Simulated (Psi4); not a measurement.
Input for Psi4:
```
memory 2 GB

molecule mol {
0 3
  Sb   -0.091853    0.056645    0.055832
  F    -1.714909   -1.439001   -0.075634
  F     0.778870    2.010737    0.642131
  F     1.456537   -0.892723   -0.882878
}

set basis 3-21g
set reference uks
set scf_type pk

energy('wb97x-v')
print_variables()
```

### Question
What does this run give for the dipole moment, nuclear repulsion energy, total energy, <S^2>, number of basis functions?

### Answer

The dipole moment is 1.38 D. The nuclear repulsion energy comes out as 373.8065 Eh, the total energy is -6586.0025 Eh and the <S^2> comes out as 2.044. The number of basis functions is 60.

These values belong to the triplet that the input sets, which is an excited state: the ground state of SbF3 is a closed-shell singlet. The SCF solution isn't shown to be the lowest triplet either.
